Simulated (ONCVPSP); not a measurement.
## Pseudopotential generation for einsteinium (Es): ONCV, PBE, scalar-relativistic.

ONCVPSP 4.0.1 input, shortened (lines: element, Z, core and valence counts, functional; n l f; lmax; l rc ep ncon nbas qcut; lloc lpopt rc5 dvloc0; l nproj debl; icmod fcfact rcfact), PBE, scalar-relativistic:

```
  Es 99.00   13    4        4      upf
    1    0    2.00
    2    0    2.00
    2    1    6.00
    3    0    2.00
    3    1    6.00
    3    2   10.00
    4    0    2.00
    4    1    6.00
    4    2   10.00
    4    3   14.00
    5    0    2.00
    5    1    6.00
    5    2   10.00
    5    3   11.00
    6    0    2.00
    6    1    6.00
    7    0    2.00
    3
    0    1.75    0.00    4    8    7.50
    1    2.75    0.00    4    7    4.70
    2    2.95    0.11    4    9    3.80
    3    1.25    0.00    4    9   13.30
    4    1    1.20    6.00
    0    2    2.10
    1    2    3.90
    2    2    2.30
    3    1    2.70
    0    0.00    0.00
```

Problem. Does the generator finish with these settings?

Solution. No. ONCVPSP 4.0.1 stopped with "ERROR pspot: first pseudo wave function has node, program will stop": the optimised pseudo-wave of the first projector has a node, so the radial equation cannot be inverted for a potential. It happened in the s channel.

Timing: the ONCVPSP run behind this lasted 0.29 s of wall time on one thread (processor not recorded).
